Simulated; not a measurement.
Db14+, configuration [Rn] 5f5.

All-electron calculation, Dirac Kohn-Sham, PBE, spin-unpolarised, spherical densities, point nucleus; open shells fill j = l - 1/2 first. Program: a radial shooting solver on a logarithmic mesh with Libxc functionals.

Energy parts (hartree):
| part | energy |
|---|---|
| total | -39729.8496 |
| kinetic | 53857.6118 |
| electron-nucleus | -106435.7019 |
| Hartree | 13453.8657 |
| exchange-correlation | -605.6253 |

Orbitals (lengths in bohr, moments of r in powers of bohr; <r^-3> diverges for s and p1/2):
orbital  occ.  eigenvalue (hartree)  <r^-3>      <r>  small-component weight
1s1/2       2             -5957.413       -  0.01100                1.76e-01
2s1/2       2             -1182.618       -  0.04530                4.28e-02
2p1/2       2             -1144.043       -  0.03589                4.29e-02
2p3/2       4             -865.0422   57740  0.04811                3.38e-02
3s1/2       2             -318.8682       -   0.1191                1.49e-02
3p1/2       2             -301.6208       -   0.1111                1.49e-02
3p3/2       4             -235.1254   15210   0.1328                1.22e-02
3d3/2       4             -209.8602    2741   0.1136                1.21e-02
3d5/2       6             -197.6724    1928   0.1197                1.15e-02
4s1/2       2             -95.38100       -   0.2562                5.70e-03
4p1/2       2             -87.38242       -   0.2528                5.58e-03
4p3/2       4             -68.89049    4327   0.2933                4.55e-03
4d3/2       4             -56.86172   753.7   0.2857                4.33e-03
4d5/2       6             -53.69403   512.8   0.2969                4.10e-03
4f5/2       6             -37.88488   136.4   0.2772                3.76e-03
4f7/2       8             -36.97707   125.1   0.2825                3.67e-03
5s1/2       2             -30.91626       -   0.5105                2.09e-03
5p1/2       2             -27.50824       -   0.5223                1.98e-03
5p3/2       4             -22.34133    1216   0.5993                1.60e-03
5d3/2       4             -17.42521   191.7   0.6357                1.40e-03
5d5/2       6             -16.63311   129.2   0.6582                1.32e-03
6s1/2       2             -12.17851       -   0.9862                7.25e-04
6p1/2       2             -10.87258       -    1.037                6.61e-04
5f5/2       5             -10.81854   26.56   0.7488                9.89e-04
5f7/2       0             -10.64579   24.25   0.7605                9.63e-04
6p3/2       4              -9.44896   340.3    1.172                5.43e-04
6d3/2       0              -7.63929   50.21    1.307                4.48e-04
6d5/2       0              -7.43091   34.36    1.344                4.30e-04
7s1/2       0              -6.42843       -    1.726                3.12e-04

The highest occupied level is 6p3/2 at -257.12 eV. The configuration is held as typed, so some empty levels lie below it. The density falls to 0.001 e/bohr^3 at r = 2.34 bohr.

The calculation behind this took 0.2 s of wall time on one thread (processor not recorded).
